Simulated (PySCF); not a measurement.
Rn²⁺ (radon, charge +2) across methods

[Xe] 4f14 5d10 6s2 6p3 7s1, high-spin 5S determinant (an excited configuration). Computed with PySCF 2.14 in x2c-TZVPPall with one added diffuse shell each of s, p, d, f type (12s8p7d4f, 99 functions), with the spin-free X2C one-electron Hamiltonian (Gaussian nucleus).

| method | E (hartree) | mean ε 6s β (eV) | mean ε 6p α (eV) | mean ε 7s α (eV) | Σ⟨r²⟩ (bohr²) | ⟨S²⟩ |
| --- | --- | --- | --- | --- | --- | --- |
| r2SCAN | -23560.92 | -42.405 | -29.573 | -13.592 | 66.95 | 6.002 |
| UHF | -23554.51285 | -45.536 | -33.989 | -15.375 | 67.63 | 6.003 |
| LDA | -23547.22 | -42.917 | -29.073 | -13.916 | 66.45 | 6.001 |
| PBE0 | -23560.74 | -43.511 | -30.415 | -14.195 | 66.65 | 6.001 |
| PBE | -23561.10 | -42.337 | -28.924 | -13.667 | 66.51 | 6.001 |

Spin-orbit coupling, which splits the p, d and f shells strongly at this Z, is absent. Spin-orbit coupling is strong in this species (close to jj coupling), so the high-spin LS determinant is a model state, not a physical level. The outer electron is Rydberg-like, and this basis confines it to a smaller radius and binds it less than a complete one would.
